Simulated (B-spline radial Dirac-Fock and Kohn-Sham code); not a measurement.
## Electron momentum distribution of Fr⁵²⁺: Compton profiles

System: francium as Fr⁵²⁺, [Ar] 3d10 4s2 4p5.

Input file task.json (cfg lists n, l and occupation; rrms is the nuclear radius in fm):

```json
{"items": [{
  "Z": 87,
  "q": 52,
  "cfg": [[1, 0, 2], [2, 0, 2], [2, 1, 6], [3, 0, 2], [3, 1, 6], [3, 2, 10], [4, 0, 2], [4, 1, 5]],
  "A": 223,
  "rrms": 5.6951,
  "do": ["scatter"],
  "s": [0.0, 0.05, 0.1, 0.15, 0.2, 0.25, 0.3, 0.35, 0.4, 0.45, 0.5, 0.6, 0.7, 0.8, 0.9, 1.0, 1.1, 1.2, 1.4, 1.6, 1.8, 2.0, 2.5, 3.0, 3.5, 4.0, 5.0, 6.0],
  "pz": [0, 0.1, 0.2, 0.3, 0.4, 0.5, 0.6, 0.8, 1.0, 1.2, 1.4, 1.6, 1.8, 2.0, 2.5, 3.0, 4.0, 5.0, 7.0, 10.0, 15.0, 20.0, 30.0, 40.0, 60.0, 100.0],
  "hv_scatter": [1000, 5000, 10000, 30000, 100000, 200000, 500000, 1000000]
}]}
```

Command: `python xray_run.py task.json out`

Level of theory: the impulse approximation on relativistic Hartree-Fock (Dirac-Fock) wave functions, averaged over the configuration; a B-spline atomic structure program. pz is in atomic units of momentum; subshell profiles are per electron, for a selection of subshells; open shells are spread over both j values by their weights.

| pz | J total | J 1s1/2 | J 2p1/2 | J 4s1/2 | J 4p3/2 |
| --- | --- | --- | --- | --- | --- |
| 0 | 1.342 | 0.00810 | 0.0140 | 0.106 | 0.0715 |
| 0.5 | 1.338 | 0.00809 | 0.0140 | 0.104 | 0.0714 |
| 0.6 | 1.336 | 0.00809 | 0.0140 | 0.103 | 0.0714 |
| 0.8 | 1.331 | 0.00809 | 0.0140 | 0.102 | 0.0714 |
| 1 | 1.325 | 0.00809 | 0.0140 | 0.0992 | 0.0714 |
| 1.2 | 1.318 | 0.00809 | 0.0140 | 0.0964 | 0.0713 |
| 1.4 | 1.310 | 0.00809 | 0.0140 | 0.0931 | 0.0711 |
| 1.6 | 1.300 | 0.00809 | 0.0140 | 0.0895 | 0.0708 |
| 1.8 | 1.289 | 0.00809 | 0.0140 | 0.0857 | 0.0705 |
| 2 | 1.276 | 0.00808 | 0.0140 | 0.0815 | 0.0700 |
| 2.5 | 1.241 | 0.00808 | 0.0140 | 0.0705 | 0.0683 |
| 3 | 1.198 | 0.00807 | 0.0140 | 0.0593 | 0.0655 |
| 4 | 1.099 | 0.00805 | 0.0139 | 0.0390 | 0.0567 |
| 5 | 0.9913 | 0.00803 | 0.0139 | 0.0248 | 0.0446 |
| 7 | 0.7983 | 0.00797 | 0.0139 | 0.0147 | 0.0212 |
| 10 | 0.6139 | 0.00784 | 0.0137 | 0.0133 | 0.00789 |
| 15 | 0.4005 | 0.00755 | 0.0129 | 0.00381 | 0.00612 |
| 20 | 0.2439 | 0.00716 | 0.0115 | 0.00161 | 0.00201 |
| 30 | 0.1034 | 0.00619 | 0.00769 | 0.000911 | 0.000541 |
| 40 | 0.05120 | 0.00514 | 0.00447 | 0.000190 | 0.000426 |
| 60 | 0.01708 | 0.00325 | 0.00133 | 5.03e-05 | 0.000107 |
| 100 | 0.003894 | 0.00117 | 0.000158 | 2.54e-05 | 6.89e-06 |

J(0) = 1.342. The 4p3/2 subshell gives the largest part, 18 %.

Mean momentum ⟨p⟩ by subshell (a.u.): 1s1/2 100, 2s1/2 35.8, 2p1/2 46.6, 2p3/2 38.8, 3s1/2 18.3, 3p1/2 21.7, 3p3/2 19.4, 3d3/2 23.2, 3d5/2 22.5, 4s1/2 11.2, 4p1/2 12.6, 4p3/2 11.8.

Values without a named source are computed, but for edge energies of neutral atoms, which are taken from tables.
